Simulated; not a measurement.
Reactions of F₂H₂Si, SMILES `F[SiH2]F`.

Program: an electronic-structure code. Geometries: PBE0-D4/def2-TZVP. ΔE: electronic, gas phase. CCSD(T)/CBS adds triple-zeta CCSD(T) − MP2 to the extrapolated MP2 energy (def2 sets, frozen cores). Small cases extrapolate CCSD(T) itself. Functionals use def2-TZVPP. Open shells (•) are unrestricted, without spin–orbit coupling. Spin–orbit coupling would lower the free atoms: a little for F, Si. Bonds to Ga, Se are less sure, by a few kJ/mol each and by 10 to 20 or more in all where they break to atoms, as the def2 sets lack core-valence functions. Scalar relativity is left out up to krypton. Each species was taken in one conformer, which may not be the lowest.

```
                                                              reaction  CCSD(T)/CBS(def2) (kJ/mol)
        `F[SiH2]F` + `F[SiH2]OC[SeH]` → `F[SiH](F)[SeH]` + `CO[SiH2]F`                        -102
                                          `F[SiH2]F` → F• + `F[SiH2]`•                         686
`F[SiH2]F` + `O=C(O)O[SiH2][SiH3]` → `O[SiH](F)F` + `O=CO[SiH2][SiH3]`                        -125
         `F[SiH2]F` + `[SiH3]N[SiH3]` → `F[SiH2]N([SiH3])[SiH3]` + H–F                           ?
                                        `F[SiH2]F` → 2 F• + 2 H• + Si•                        1873
           `F[SiH2]F` + `B[Se][SiH2]Cl` → `B[Se][SiH2]F` + `F[SiH2]Cl`                          11
   `F[SiH2]F` + `F[SiH](Cl)C[SiH3]` → `F[SiH2]C[SiH3]` + `F[SiH](F)Cl`                           6
                                           `F[SiH2]F` → H–F + `F[SiH]`                           ?
                  `F[SiH2]F` + `[OH][GaH2]` → `[OH][GaH][SiH2]F` + H–F                         143
                                     `F[SiH2]F` + H₂ → `F[SiH3]` + H–F                           ?
```

(1) Fill in the missing values. (Estimate.)

Largest T1 diagnostic: 0.016, for `O=CO[SiH2][SiH3]`.

Extrapolated directly: `F[SiH2]F` → F• + `F[SiH2]`•; `F[SiH2]F` → 2 F• + 2 H• + Si•; `F[SiH2]F` → H–F + `F[SiH]`; `F[SiH2]F` + H₂ → `F[SiH3]` + H–F.

Results:

(1) Computed: `F[SiH2]F` + `[SiH3]N[SiH3]` → `F[SiH2]N([SiH3])[SiH3]` + H–F: +67.9 kJ/mol; `F[SiH2]F` → H–F + `F[SiH]`: +357.5 kJ/mol; `F[SiH2]F` + H₂ → `F[SiH3]` + H–F: +133.8 kJ/mol.

Wall times of runs on species here (2 to 13 atoms): PBE0-D4/def2-TZVPP single point (22 runs), 0.05 to 4.5 s each on 2 to 4 threads, plus one NVIDIA H100 GPU for one of the runs; PBE0-D4/def2-TZVP relaxation (22 runs), 0.15 s to 2.8 min each on 2 to 4 threads, plus one NVIDIA H100 GPU for one of the runs; CCSD(T)/def2-TZVPP single point (22 runs), 0.1 s to 13 min each on 2 to 4 threads, plus one NVIDIA H100 GPU for 2 of the runs; PBE0-D4/def2-TZVP vibrational analysis (17 runs), 0.15 s to 3.6 min each on 2 to 4 threads. They ran on various AMD EPYC, Arm Neoverse and Intel Xeon processors (where recorded). Some hosts and some GPUs were shared, so the times are rough. The program was a development build.
